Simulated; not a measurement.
`BCB(C)C` + `N[SiH2]CF` → `CB(C)N` + `BC[SiH2]CF`  (redistribution)

Program: an electronic-structure code. Geometries: PBE0-D4/def2-TZVP. ΔE: electronic, gas phase. CCSD(T)/CBS adds triple-zeta CCSD(T) − MP2 to the extrapolated MP2 energy (def2 sets, frozen cores). Functionals use def2-TZVPP. B3LYP here is the variant with VWN-RPA as its local correlation; programs differ in this. Each species was taken in one conformer, which may not be the lowest.

`BCB(C)C`:

Cartesian coordinates in Å:
```
B -0.836 -1.669 0.929
C 0.515 -1.177 0.372
B 0.247 0.285 -0.181
C 0.217 0.522 -1.728
C 0.007 1.475 0.807
H -1.228 -1.290 1.996
H -1.548 -2.388 0.287
H 0.921 -1.820 -0.411
H 1.219 -1.046 1.203
H 1.265 0.601 -2.056
H -0.276 1.448 -2.035
H -0.203 -0.318 -2.287
H 0.272 1.281 1.847
H 0.498 2.394 0.472
H -1.070 1.702 0.784
```

`N[SiH2]CF`:

Cartesian coordinates in Å:
```
N -0.897 1.338 -0.136
Si 0.361 0.369 0.516
C 0.205 -1.355 -0.243
F 0.306 -1.252 -1.634
H -1.132 2.216 0.297
H -0.992 1.396 -1.138
H 1.752 0.846 0.255
H 0.171 0.283 1.989
H 0.991 -2.033 0.105
H -0.765 -1.808 -0.012
```

`CB(C)N`:

```xyz
12

C     1.197    0.770   -0.453
B     0.027   -0.188   -0.002
C    -1.363    0.397    0.464
N     0.224   -1.572   -0.015
H     2.110    0.250   -0.754
H     0.879    1.398   -1.292
H     1.459    1.464    0.353
H    -1.808    1.010   -0.327
H    -2.096   -0.363    0.748
H    -1.230    1.069    1.319
H     1.087   -2.002   -0.301
H    -0.484   -2.231    0.261
```

`BC[SiH2]CF`:

Cartesian coordinates in Å:
```
B -0.592 -0.402 2.192
C 0.367 0.073 1.096
Si -0.536 -0.102 -0.554
C 0.644 0.402 -1.950
F 1.803 -0.366 -1.901
H -0.665 -1.563 2.478
H -1.334 0.369 2.732
H 1.256 -0.551 0.959
H 0.645 1.130 1.151
H -0.979 -1.503 -0.772
H -1.718 0.800 -0.632
H 0.930 1.456 -1.866
H 0.179 0.257 -2.932
```

(1) Is it downhill or uphill in electronic energy at CCSD(T)/CBS, and by how much? (Best estimate.)

(2) What do these levels give: r2SCAN-D4, ωB97M-V, PBE, PBE0, B3LYP, HF/def2-TZVPP, CCSD/def2-TZVPP, CCSD(T)/def2-TZVPP, MP2/def2-QZVPP, SCS-MP2/def2-QZVPP, HF/CBS(def2), CCSD/CBS(def2)? (Estimate.)

Largest T1 diagnostic among the species: 0.011.

Results:

(1) The program gave: Downhill: ΔE = -80.4 kJ/mol.

(2) Computed: r2SCAN-D4 -82.0, ωB97M-V -81.3, PBE -87.7, PBE0 -85.5, B3LYP -83.8, HF/def2-TZVPP -75.4, CCSD/def2-TZVPP -81.3, CCSD(T)/def2-TZVPP -82.8, MP2/def2-QZVPP -80.0, SCS-MP2/def2-QZVPP -78.8, HF/CBS(def2) -74.3, CCSD/CBS(def2) -78.9 kJ/mol.

In def2-TZVPP, CCSD(T) changes the Hartree–Fock value by −7.5 kJ/mol (the triples alone add −1.5 kJ/mol) and MP2 changes it by −6.3 kJ/mol.

Wall times of runs on species here (10 to 15 atoms): PBE0-D4/def2-TZVPP single point (4 runs), 2.9 to 3.4 s each; r2SCAN-D4/def2-TZVPP single point (4 runs), 5.5 to 6 s each; wB97M-V/def2-TZVPP single point (4 runs), 11 to 14 s each; MP2/def2-QZVPP single point (4 runs), 22 to 35 s each; PBE0-D4/def2-TZVP vibrational analysis (3 runs), 2.2 to 3.2 min each; CCSD(T)/def2-TZVPP single point (4 runs), 93 s to 15 min each. They ran on 2 to 4 threads of Arm Neoverse V1 or Arm Neoverse V2 (where recorded). Some hosts were shared, and the program was a development build.
